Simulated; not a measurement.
Reaction (cleavage of the Ga–B bond): `C[BH][Ga]([CH3])[F]` + CH₃SH → `C[S][Ga]([CH3])[F]` + `BC`

Computed with an electronic-structure code on PBE0-D4/def2-TZVP structures; ΔE is electronic, products minus reactants. CCSD(T)/CBS is the MP2 limit (def2-TZVPP, def2-QZVPP) plus CCSD(T) − MP2 in def2-TZVPP, frozen cores. This one scheme is used for every species. Functionals use def2-TZVPP. For Ga outer-core shells are correlated without core-valence functions, which leaves a few kJ/mol of doubt a bond. Scalar relativity is left out up to krypton. Each species was taken in one conformer, which may not be the lowest.

`C[BH][Ga]([CH3])[F]`:

Z-matrix (Å, degrees):
```
C
B 1 1.552
H 1 1.090 2 117.1
H 1 1.093 2 114.0 3 130.5
H 1 1.106 2 102.9 3 -116.3
Ga 2 2.092 1 124.6 3 20.0
H 2 1.202 1 117.5 3 -163.2
F 6 1.783 2 111.6 1 -91.3
C 6 1.961 2 138.5 1 89.1
H 9 1.093 6 109.3 2 123.7
H 9 1.093 6 109.3 2 -119.2
H 9 1.091 6 113.1 2 2.1
```

CH₃SH:

```xyz
6

C    -0.386    0.204   -0.225
S     1.329   -0.344   -0.088
H    -1.080   -0.632   -0.145
H    -0.486    0.644   -1.217
H    -0.624    0.965    0.518
H     1.247   -0.837    1.157
```

`C[S][Ga]([CH3])[F]`:

```xyz
11

C     0.187   -1.579    1.265
S     1.668   -0.547    1.021
Ga    0.898    0.941   -0.382
C    -0.885    1.099   -1.156
F     2.118    2.127   -0.830
H    -0.622   -1.017    1.728
H    -0.155   -2.020    0.330
H     0.480   -2.384    1.939
H    -1.129    0.203   -1.732
H    -0.926    1.968   -1.813
H    -1.633    1.208   -0.369
```

`BC`:

Cartesian coordinates in Å:
```
B 0.303 -0.126 -0.816
C -0.249 0.170 0.600
H -0.404 -0.584 -1.668
H 1.463 0.032 -1.070
H -1.319 0.377 0.649
H -0.103 -0.785 1.136
H 0.309 0.916 1.170
```

```tsv
level	ΔE (kJ/mol)
PBE-D4	-92.7
PBE0-D4	-97.3
PBE	-90.0
SCS-MP2/def2-TZVPP	-105.7
CCSD(T)/def2-TZVPP	-100.3
HF/def2-QZVPP	-109.3
HF/CBS(def2)	-109.2
MP2/CBS(def2)	-108.1
```

(1) What does CCSD(T)/CBS give? (An estimate is asked.)

Largest T1 diagnostic among the species: 0.013.

Results:

(1) The calculation gave: -100.0 kJ/mol. The listed levels differ from it by 7.3, 2.7, 10.0, -5.7, -0.3, -9.3, -9.2, -8.1 kJ/mol.

From PBE to PBE0 (25 % exact exchange), in def2-TZVPP and without D4, ΔE moves by −4.9 kJ/mol. The D4 term adds −4.4 kJ/mol with B3LYP and −2.4 kJ/mol with PBE0; it sums over pairs of atoms, weighted by their polarisabilities, and B3LYP, whose exchange is more repulsive, gets the larger term.

B3LYP here is the variant with VWN-RPA as its local correlation; programs differ in this.

CCSD(T)/CBS has its own doubt, a few kJ/mol and more with outer-core shells, so smaller differences from it don't rank the levels.

Wall times of runs on species here (6 to 12 atoms): PBE-D4/def2-TZVPP single point (4 runs), 0.4 to 3.2 s each on 2 to 4 threads; PBE0-D4/def2-TZVPP single point (4 runs), 0.35 to 4.1 s each on 2 to 4 threads; CCSD(T)/def2-QZVPP single point (2 runs), 6.5 to 14 s each on 2 to 4 threads, plus one NVIDIA H100 GPU for one of the runs; MP2/def2-QZVPP single point (2 runs), 10 to 47 s each on 4 threads; PBE0-D4/def2-TZVP vibrational analysis (3 runs), 7.5 to 76 s each on 2 to 4 threads; CCSD(T)/def2-TZVPP single point (4 runs), 1.4 s to 6.2 min each on 2 to 4 threads. They ran on various AMD EPYC, Arm Neoverse and Intel Xeon processors (where recorded). Some hosts and some GPUs were shared, so the times are rough. The program was a development build.
